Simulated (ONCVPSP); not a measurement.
Which change was made? (Po, ONCV)

```json
{"Element": "Po", "Generator": "ONCVPSP 4.0.1", "Type": "optimised norm-conserving Vanderbilt (ONCV)", "Functional": "LDA (Perdew-Wang 92)", "Relativity": "scalar-relativistic", "Frozen core": "[Xe] 4f14", "Valence charge": "16", "Reference configuration": "5d10 6s2 6p3.5 (charge +0.5)", "Partial waves": "6s: rc 1.45 bohr, ncon 3, nbas 7, qcut 4 1/bohr, local; 6p: rc 2.40 bohr, ncon 4, nbas 8, qcut 3.9 1/bohr, 2 projectors, debl 2.5 Ha; 5d: rc 1.45 bohr, ncon 4, nbas 9, qcut 12.1 1/bohr, 2 projectors, debl 0.9 Ha", "Local potential": "the s channel", "Core correction": "Teter function, fcfact 5, rcfact 1.1"}
```

In the d channel the program set the typed energies aside and used -1.376, 0.250 Ha.

Cutoffs, loose and tight: the cutoffs (Ha) at which the residual kinetic energy of the hardest occupied pseudo-wave falls to 1 and 0.1 mHa per electron. They do not see the model core or the augmentation charge, which bear on the density cutoff. Test errors are all-electron minus pseudo excitation energies from the reference, over the configurations 5d10 6s2 6p4; 5d10 6s2 6p3; 5d10 6s2 6p2; 5d9 6s2 6p5; variants that change the core or the reference have their own tests. The largest error is taken over the tests solved by every variant that gives reliable tests at all, those not shown here included: 5d10 6s2 6p2; 5d10 6s2 6p3; 5d10 6s2 6p4.

The base gives: outcome: generated, projector energies reset by the program; cutoff, loose: 72 Ha; cutoff, tight: 86 Ha; bound ghosts: none; GHOST(+) flags above zero: none; largest test error (meV): -9.3.

(1) After one change the result is: outcome: generated; cutoff, loose: 60 Ha; cutoff, tight: 111 Ha; bound ghosts: none; GHOST(+) flags above zero: s; largest test error (meV): +7.3. Which change was it?
A. core [Kr] 4d10 4f14, valence charge 24; reference 5s2 5p6 5d10 6s2 6p2.5; waves now 5s+6s: rc 1.45 bohr, ncon 3, nbas 7, qcut 10.2 1/bohr, 2 projectors; 5p+6p: rc 1.20 bohr, ncon 4, nbas 7, qcut 13.8 1/bohr, 3 projectors, debl 3.1 Ha; 5d: rc 1.10 bohr, ncon 4, nbas 9, qcut 8.3 1/bohr, 2 projectors, debl 1.9 Ha; local potential polynomial inside 1.00 bohr (lpopt 4, dvloc0 1 Ha)
B. s: nproj 1; local potential polynomial inside 0.95 bohr (lpopt 1, dvloc0 0 Ha)
C. p: rc 3.32

Answers

(1) A. The others give: p: rc 3.32 → outcome: generated, projector energies reset by the program; cutoff, loose: 72 Ha; cutoff, tight: 86 Ha; bound ghosts: none; GHOST(+) flags above zero: none; largest test error (meV): -30 | s: nproj 1; local potential polynomial inside 0.95 bohr (lpopt 1, dvloc0 0 Ha) → outcome: generated, projector energies reset by the program; cutoff, loose: 72 Ha; cutoff, tight: 86 Ha; bound ghosts: s, p; GHOST(+) flags above zero: none; largest test error (meV): -8.3.

Time and hardware: 4 timed runs behind this needed 4.2 to 5.4 s of wall time each, on one thread (processor not recorded).
